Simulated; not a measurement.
Results of a calculation; reference values are marked as such.
All-electron atom: Pa XIII in [Xe] 4f14 5d10 6s1.

Level of theory: Dirac Kohn-Sham, PBE, spin-unpolarised, spherical densities, finite nucleus; Fermi nuclear charge, rms radius 5.6995 fm (a radial shooting solver on a logarithmic mesh with Libxc functionals).

Energy parts (eV):
| part | energy |
|---|---|
| total | -741533.00 |
| kinetic | 901837.99 |
| electron-nucleus | -1893557.18 |
| Hartree | 262775.58 |
| exchange-correlation | -12589.40 |

Orbitals (lengths in bohr, moments of r in powers of bohr; <r^-3> diverges for s and p1/2; r(90%) holds 90 % of the orbital's charge):
orbital  occ.  eigenvalue (eV)  <r^-3>      <r>      <r^2>  r(90%)
1s1/2       2        -112811.7       -  0.01388  0.0002703  0.0257
2s1/2       2        -21130.21       -  0.05750   0.003988  0.0909
2p1/2       2        -20394.09       -  0.04660   0.002751  0.0788
2p3/2       4        -16768.91   33960  0.05669   0.003918  0.0922
3s1/2       2        -5448.255       -   0.1496    0.02578   0.221
3p1/2       2        -5109.267       -   0.1406    0.02317   0.213
3p3/2       4        -4276.419    8383   0.1588    0.02931   0.238
3d3/2       4        -3730.095    1490   0.1370    0.02203   0.213
3d5/2       6        -3560.081    1154   0.1424    0.02366   0.220
4s1/2       2        -1510.881       -   0.3257     0.1199   0.467
4p1/2       2        -1357.800       -   0.3241     0.1196   0.470
4p3/2       4        -1141.637    2200   0.3602     0.1474   0.520
4d3/2       4        -895.2066   365.7   0.3575     0.1473   0.530
4d5/2       6        -855.2764   275.8   0.3683     0.1561   0.545
4f5/2       6        -531.8542   67.54   0.3587     0.1509   0.557
4f7/2       8        -521.5360   63.31   0.3641     0.1553   0.565
5s1/2       2        -468.0604       -   0.6787     0.5145   0.957
5p1/2       2        -408.6546       -   0.7053     0.5577    1.00
5p3/2       4        -357.1565   525.4   0.7792     0.6797    1.10
5d3/2       4        -268.4544   74.33   0.8605     0.8353    1.24
5d5/2       6        -260.4378   55.85   0.8838     0.8807    1.27
6s1/2       1        -199.2369       -    1.336      1.976    1.85
6p1/2       0        -177.8201       -    1.420      2.235    1.98
6p3/2       0        -163.6342   148.8    1.537      2.617    2.13
5f5/2       0        -162.7387   9.045    1.110      1.407    1.64
5f7/2       0        -161.3940   8.505    1.122      1.436    1.66
7s1/2       0        -112.4142       -    2.252      5.619    3.09

The highest occupied level is 6s1/2 at -199.24 eV. For comparison, the ionisation energy in NIST's Atomic Spectra Database is 203 eV (theoretical). In exact Kohn-Sham theory the highest level is minus the ionisation energy, but local and semilocal functionals leave it too shallow, through self-interaction and a potential that decays too fast; potentials with the right tail come closer. Summed over all electrons, <r^2> = 20.68 bohr^2, which gives a Langevin (diamagnetic) susceptibility term of -16.4 x 10^-6 cm^3/mol. The electron density at the nucleus is 5.722e+06 e/bohr^3. The density falls to 0.001 e/bohr^3 at r = 2.34 bohr.

Beside tabulated values, note that spin-unpolarised runs miss the spin-polarisation part of the exchange energy of open shells.

Cost: the run behind this took 0.21 s (wall time) on one thread (processor not recorded).
